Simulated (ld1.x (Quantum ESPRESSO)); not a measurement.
# LDA (PZ) ultrasoft dataset for Lr, scalar-relativistic all-electron reference.

ld1.x (Quantum ESPRESSO) 7.5 input, shortened:

```
&input
   title='Lr', zed=103., rel=1, dft='PZ', iswitch=3,
   config='[Rn] 5f14 6d0 7s1 7p0'
 /
 &inputp
   pseudotype=3, tm=.true., lloc=-1, rcloc=0.80,
   nlcc=.true., new_core_ps=.true., rcore=0.55,
   which_augfun='PSQ', rmatch_augfun_nc=.true.
 /
8
6S  1  0   2.00   0.00  1.65  2.05  0.0
7S  2  0   1.00   0.00  1.65  2.05  0.0
6P  2  1   6.00   0.00  2.10  2.50  0.0
7P  3  1   0.00   0.00  2.10  2.50  0.0
5D  3  2  10.00   0.00  0.90  1.05  0.0
6D  4  2   0.00   0.00  0.90  1.05  0.0
5F  4  3  14.00   0.00  0.85  0.95  0.0
5F  4  3   0.00  -1.70  0.85  0.95  0.0
 &test
   configts(1)='5d10 5f14 6s2 6p6 6d0 7s1 7p0'
 /
```

All-electron outer shells of the reference configuration (LDA (PZ), scalar-relativistic, ld1.x):

```json
{"shell": "5s", "level (eV)": "-516.59", "outermost node (bohr)": "0.31", "outermost maximum (bohr)": "0.51"}
{"shell": "5p", "level (eV)": "-335.84", "outermost node (bohr)": "0.34", "outermost maximum (bohr)": "0.58"}
{"shell": "5d", "level (eV)": "-174.60", "outermost node (bohr)": "0.36", "outermost maximum (bohr)": "0.64"}
{"shell": "6s", "level (eV)": "-88.02", "outermost node (bohr)": "0.62", "outermost maximum (bohr)": "1.07"}
{"shell": "6p", "level (eV)": "-46.54", "outermost node (bohr)": "0.72", "outermost maximum (bohr)": "1.32"}
{"shell": "5f", "level (eV)": "-28.48", "outermost node (bohr)": "0.35", "outermost maximum (bohr)": "0.76"}
{"shell": "7s", "level (eV)": "-18.66", "outermost node (bohr)": "1.39", "outermost maximum (bohr)": "2.66"}
{"shell": "6d", "level (eV)": "-15.88", "outermost node (bohr)": "0.86", "outermost maximum (bohr)": "1.95"}
{"shell": "7p", "level (eV)": "-11.74", "outermost node (bohr)": "1.79", "outermost maximum (bohr)": "3.54"}
```

Calculated quality:

```
Configuration tests                       : test run stopped at test 4 of 9 (negative rho)
Lowest eigenvalue of the overlap operator : -0.77 (p channel); it is negative, so in a basis up to 400 Ry S is not positive definite and the file is unfit for use
Density cutoff estimated by the generator : 805 Ry
```

The ghost test of this file was not conclusive. Its overlap operator is not positive definite in a basis up to 400 Ry (lowest eigenvalue s -0.03, p -0.77, d -0.12), so the file is unfit for use: the generalised eigenproblem breaks down once the basis is large enough, and its test numbers describe a broken file.

Generation and tests took about 2.1 s on one core of a shared server CPU.
